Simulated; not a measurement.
Polarisabilities and homonuclear dispersion coefficients (atomic units). All-electron calculation, non-relativistic Kohn-Sham, exchange-only LDA, spin-polarised, spherical densities, point nucleus; open shells are filled with parallel spins first (spin-orbit coupling, left out, can overturn this in heavy ions). Program: a radial shooting solver on a logarithmic mesh with Libxc functionals. Response by self-consistent Sternheimer equations with the Hartree and adiabatic exchange-only LDA kernel. For heavy and open-shell atoms this level of theory can miss by tens of per cent. "Uncoupled" leaves out the induced potential. Quadrupole and octupole values are given only where no p, d or f shell is open.

\begin{tabular}{lrrrrr}
species & configuration & alpha1 (bohr^3) & alpha1, uncoupled & C6 & recommended alpha1 \\ \hline
Ru & [Kr] 4d7 5s1 & 69.70 & 117.4 & 663.7 & 72 +/- 10 \\
Ru+ & [Kr] 4d7 & 16.90 & 25.97 & 107.6 & - \\
Ru2+ & [Kr] 4d6 & 8.472 & 12.44 & 45.59 & - \\
Ru3+ & [Kr] 4d5 & 5.130 & 7.400 & 23.63 & - \\
Ru4+ & [Kr] 4d4 & 3.497 & 5.111 & 13.89 & - \\
Ru5+ & [Kr] 4d3 & 2.536 & 3.782 & 8.723 & - \\
Ru6+ & [Kr] 4d2 & 1.923 & 2.937 & 5.733 & - \\
\end{tabular}

Recommended values: Schwerdtfeger and Nagle, table of static dipole polarisabilities (2023 update), measured or computed.

Beside tabulated values, note that relativity, absent from the non-relativistic runs, is large for the heavy elements.

Run times: 7 timed runs behind this took 1.8 to 2.3 s of wall time each (median 1.9 s), on one thread (processor not recorded).
